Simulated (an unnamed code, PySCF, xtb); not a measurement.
Energy difference R1 → P1, each structure at its B3LYP-D3(BJ)/def2-TZVP stationary point, reached from a drawn start; harmonic modes at that level show minima.
R1, AlBClH5O (SMILES B[O][AlH2-][ClH+]) (charge 0, multiplicity 1, Z-matrix in Å and degrees):
```
O
B 1 1.3161
H 2 1.1957 1 123.43
H 2 1.2347 3 116.67 1 -180.00
Al 1 1.7430 2 145.78 3 -179.99
H 4 1.5171 2 114.63 3 -179.99
Cl 6 1.3245 4 163.94 2 0.00
H 5 1.5710 1 115.13 2 -101.47
H 5 1.5710 8 125.09 1 154.50
```
P1, AlBClH5O (SMILES BO.[AlH2][Cl]) (charge 0, multiplicity 1):
| atom | x (Å) | y (Å) | z (Å) |
|---|---|---|---|
| Al | -1.4589 | 0.2608 | -0.0926 |
| Cl | -1.4584 | -0.6331 | -2.0146 |
| H | -0.6936 | 1.6506 | -0.0044 |
| H | -2.4992 | -0.2161 | 0.9791 |
| O | 1.7597 | 0.5583 | -0.0838 |
| B | 1.2561 | -0.6060 | 0.3093 |
| H | 1.1019 | 1.2757 | -0.1306 |
| H | 0.0754 | -0.7047 | 0.6403 |
| H | 1.9170 | -1.5854 | 0.3975 |

```tsv
level	reaction energy (meV)	minus MP2/CBS(aug-cc-pV(T+d)Z, aug-cc-pV(Q+d)Z) + ΔCCSD(T)/aug-cc-pV(T+d)Z
GFN2-xTB	206.8	471.2
HF/aug-cc-pV(D+d)Z	-394.0	-129.6
HF/aug-cc-pV(T+d)Z	-356.2	-91.8
HF/aug-cc-pV(Q+d)Z	-351.5	-87.1
SVWN5/def2-TZVPPD	-174.6	89.8
PBE/def2-TZVPPD	-282.7	-18.3
PBE-D3(BJ)/def2-TZVPPD	-278.9	-14.5
PBE-D4/def2-TZVPPD	-269.7	-5.3
BLYP/def2-TZVPPD	-227.6	36.9
BLYP-D3(BJ)/def2-TZVPPD	-216.0	48.4
BLYP-D4/def2-TZVPPD	-194.9	69.5
revPBE-D3(BJ)/def2-TZVPPD	-311.2	-46.8
revPBE-D4/def2-TZVPPD	-275.0	-10.6
r2SCAN/def2-TZVPPD	-262.8	1.7
r2SCAN-D3(BJ)/def2-TZVPPD	-262.6	1.8
r2SCAN-D4/def2-TZVPPD	-260.8	3.6
B97M-V/def2-TZVPPD	-292.2	-27.7
B3LYP/def2-TZVPPD	-249.7	14.7
B3LYP-D4/def2-TZVPPD	-227.4	37.0
PBE0-D3(BJ)/def2-TZVPPD	-311.5	-47.0
BHLYP-D4/def2-TZVPPD	-260.2	4.2
M06-2X/def2-TZVPPD	-262.0	2.4
CAM-B3LYP/def2-TZVPPD	-227.2	37.2
CAM-B3LYP-D3(BJ)/def2-TZVPPD	-224.7	39.8
CAM-B3LYP-D4/def2-TZVPPD	-217.5	46.9
wB97X-V/def2-TZVPPD	-282.9	-18.5
wB97M-V/def2-TZVPPD	-283.5	-19.1
B2PLYP/def2-TZVPPD	-248.6	15.8
B2PLYP-D3(BJ)/def2-TZVPPD	-244.4	20.1
B2PLYP-D4/def2-TZVPPD	-240.0	24.4
MP2/aug-cc-pV(D+d)Z	-252.8	11.7
MP2/aug-cc-pV(T+d)Z	-224.4	40.0
MP2/aug-cc-pV(Q+d)Z	-241.4	23.0
SCS-MP2/aug-cc-pV(D+d)Z	-253.8	10.7
SCS-MP2/aug-cc-pV(T+d)Z	-223.9	40.6
SCS-MP2/aug-cc-pV(Q+d)Z	-243.9	20.5
CCSD/aug-cc-pV(D+d)Z	-267.1	-2.6
CCSD/aug-cc-pV(T+d)Z	-246.1	18.4
CCSD(T)/aug-cc-pV(D+d)Z	-250.2	14.3
MP2/CBS(aug-cc-pV(T+d)Z, aug-cc-pV(Q+d)Z) + ΔCCSD(T)/aug-cc-pV(T+d)Z	-264.4	0.0
```

 The comparison column counts from a level with limits of its own.

P less R. No zero-point or thermal terms. One arrangement of each flexible species, with no search for the lowest. No counterpoise correction.

Frozen-core correlation throughout. CBS: X⁻³ extrapolation of the correlation energy, Hartree–Fock from the larger set.

Codes used: unnamed code (Gaussian orbitals); PySCF for M06-2X and the D3/D4 terms; xtb for the GFN methods. Each number belongs to the level named beside it.

The unnamed code is a quantum-chemistry and plane-wave program.
